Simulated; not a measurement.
# Which isomer of BCl2FH2Si gives these data?

These gas-phase data were calculated for one isomer of BCl2FH2Si at B3LYP-D3(BJ)/def2-SVP (harmonic, unscaled wavenumbers; equilibrium rotational constants with average atomic masses):

```
rotational constants            : 2.846, 1.561, 1.02 GHz
all wavenumbers above 1500 cm⁻¹ : 2230, 2227
```

Candidates:

(1) `F[SiH2]B(Cl)Cl`, a singlet
(2) `FB[SiH](Cl)Cl`, a singlet

Problem. Which candidate do the data belong to?

Solution. Candidate (1). No mode falls between 2350 and 2900 cm⁻¹, where the B–H stretch of (2) would stand.

The same quantities for all candidates:

|  | rotational constants (GHz) | wavenumbers above 1500 cm⁻¹ | E above the lowest, B3LYP-D3(BJ)/def2-SVP (kcal/mol) |
| --- | --- | --- | --- |
| (1) | 2.846, 1.561, 1.02 | 2230, 2227 | 3.1 |
| (2) | 2.324, 1.849, 1.155 | 2596, 2244 | 0.0 |

Harmonic stretches to hydrogen usually lie a few per cent above observed fundamentals. Each candidate is one conformer. Programs: an electronic-structure code.

Timing: 4 timed runs behind this (inputs of 7 atoms) needed 25 s to 2 min of wall time each, on one thread of Intel Xeon Platinum 8259CL (Skylake/Cascade Lake). The hosts were shared with other jobs. The program was a development build.
